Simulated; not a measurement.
C3H9GaOS (`C[CH](C)[Ga]([OH])[SH]`) at its PBE0-D4/def2-TZVP geometry, where that method's forces vanish. Total charge 0; spin multiplicity 1.

```json
{"atom": "C1", "x (Å)": "0.911", "y (Å)": "1.114", "z (Å)": "1.071"}
{"atom": "C2", "x (Å)": "0.221", "y (Å)": "0.644", "z (Å)": "-0.205"}
{"atom": "C3", "x (Å)": "1.213", "y (Å)": "0.089", "z (Å)": "-1.221"}
{"atom": "Ga4", "x (Å)": "-1.229", "y (Å)": "-0.641", "z (Å)": "0.192"}
{"atom": "O5", "x (Å)": "-1.765", "y (Å)": "-1.950", "z (Å)": "-0.911"}
{"atom": "S6", "x (Å)": "-2.392", "y (Å)": "-0.642", "z (Å)": "2.061"}
{"atom": "H7", "x (Å)": "0.206", "y (Å)": "1.541", "z (Å)": "1.789"}
{"atom": "H8", "x (Å)": "1.660", "y (Å)": "1.881", "z (Å)": "0.846"}
{"atom": "H9", "x (Å)": "1.431", "y (Å)": "0.293", "z (Å)": "1.573"}
{"atom": "H10", "x (Å)": "-0.290", "y (Å)": "1.505", "z (Å)": "-0.656"}
{"atom": "H11", "x (Å)": "1.978", "y (Å)": "0.836", "z (Å)": "-1.465"}
{"atom": "H12", "x (Å)": "0.731", "y (Å)": "-0.198", "z (Å)": "-2.159"}
{"atom": "H13", "x (Å)": "1.737", "y (Å)": "-0.791", "z (Å)": "-0.836"}
{"atom": "H14", "x (Å)": "-1.270", "y (Å)": "-2.001", "z (Å)": "-1.731"}
{"atom": "H15", "x (Å)": "-3.142", "y (Å)": "-1.681", "z (Å)": "1.653"}
```

Task: For each bond, give half the difference of the two atoms' forces along it (eV/Å; positive pushes the atoms apart) under PBE-D4, r2SCAN-D4, B3LYP-D4, ωB97M-V in def2-TZVPP. (Estimate.)

Result: Computed: 
```
  bond  length (Å)  PBE-D4  r2SCAN-D4  B3LYP-D4  ωB97M-V
 C1–C2       1.524   -0.02       0.10      0.15     0.19
 C1–H7       1.093    0.09      -0.04     -0.08    -0.07
 C1–H8       1.096    0.13      -0.02     -0.06    -0.10
 C1–H9       1.094    0.10      -0.03     -0.07    -0.07
 C2–C3       1.524   -0.01       0.11      0.15     0.18
C2–Ga4       1.978   -0.07      -0.04     -0.01    -0.13
C2–H10       1.098    0.10      -0.04     -0.14    -0.12
C3–H11       1.096    0.13      -0.02     -0.07    -0.10
C3–H12       1.093    0.09      -0.04     -0.08    -0.07
C3–H13       1.094    0.10      -0.03     -0.06    -0.07
Ga4–O5       1.793    0.29       0.03      0.17     0.07
Ga4–S6       2.202    0.10       0.00      0.09    -0.03
O5–H14       0.959    0.39       0.06     -0.04    -0.06
S6–H15       1.344    0.25       0.01     -0.02    -0.09
```

B3LYP here is the variant with VWN-RPA as its local correlation; programs differ in this.

Wall times of runs on this molecule (15 atoms): B3LYP-D4/def2-TZVPP single point, 7.5 s; r2SCAN-D4/def2-TZVPP single point, 7.5 s; PBE0-D4/def2-TZVPP single point, 9.5 s; PBE-D4/def2-TZVPP single point, 10 s; wB97M-V/def2-TZVPP single point, 16 s; PBE0-D4/def2-TZVP relaxation, 91 s. They ran on one NVIDIA H100 GPU, with 2 threads of AMD EPYC 7R13. The hosts and some GPUs were shared, and the program was a development build.
